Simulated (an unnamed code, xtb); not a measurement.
# Isomers of C5H7NO in order of energy

4 gas-phase structures of C5H7NO, from a drawn sample of its isomers (lower ones may exist). Each was relaxed with GFN2-xTB; where two conformers were screened, the lower at r2SCAN-D4/def2-SVP//GFN2-xTB is listed:

A. `OCc1cc[nH]c1`, a singlet
B. `Cc1cc(N)co1`, a singlet
C. `CCc1cnco1`, a singlet
D. `N#C[C@@H]1CCCO1`, a singlet

Q: Which do you expect lowest at r2SCAN-D4/def2-SVP//GFN2-xTB, and how would the others follow?

A: Calculated order at r2SCAN-D4/def2-SVP//GFN2-xTB: C (0.0), A (3.7), B (4.2), D (16.9) kcal/mol. Less than 1 kcal/mol parts A and B, so the order within that pair means little.

Energies above the lowest of each column, in kcal/mol; the last columns are at r2SCAN-D4/def2-SVP geometries (a dash: not run or not comparable):

```json
{"structure": "C", "GFN2-xTB": "0.0", "HF/STO-3G": "8.8", "r2SCAN-D4/def2-SVP//GFN2-xTB": "0.0", "r2SCAN-D4/def2-SVP": "0.0", "CCSD(T)/def2-SVP + ΔMP2/def2-TZVPP": "0.0"}
{"structure": "A", "GFN2-xTB": "11.7", "HF/STO-3G": "35.9", "r2SCAN-D4/def2-SVP//GFN2-xTB": "3.7", "r2SCAN-D4/def2-SVP": "3.6", "CCSD(T)/def2-SVP + ΔMP2/def2-TZVPP": "3.0"}
{"structure": "B", "GFN2-xTB": "9.2", "HF/STO-3G": "24.4", "r2SCAN-D4/def2-SVP//GFN2-xTB": "4.2", "r2SCAN-D4/def2-SVP": "5.1", "CCSD(T)/def2-SVP + ΔMP2/def2-TZVPP": "7.3"}
{"structure": "D", "GFN2-xTB": "26.4", "HF/STO-3G": "0.0", "r2SCAN-D4/def2-SVP//GFN2-xTB": "16.9", "r2SCAN-D4/def2-SVP": "17.6", "CCSD(T)/def2-SVP + ΔMP2/def2-TZVPP": "–"}
```

CCSD(T)/def2-SVP + ΔMP2/def2-TZVPP puts C lowest of those it was run on; HF/STO-3G picks D. Flexible structures stand in one conformer each, not always the lowest. Frequencies (GFN2-xTB) were run for A, B, C alone. ΔMP2 is the change of the MP2 energy from the smaller to the larger basis.

Over these structures GFN2-xTB departs from r2SCAN-D4/def2-SVP//GFN2-xTB by 3.1 kcal/mol on average once a common shift is removed. The r2SCAN-D4/def2-SVP//GFN2-xTB energy: about 1.6 s on a shared host (unnamed code, xtb 6.7.1).

Hardware used for the timed runs behind this: 4 threads of Arm Neoverse V1. The machines were shared, and the unnamed code was a development build.
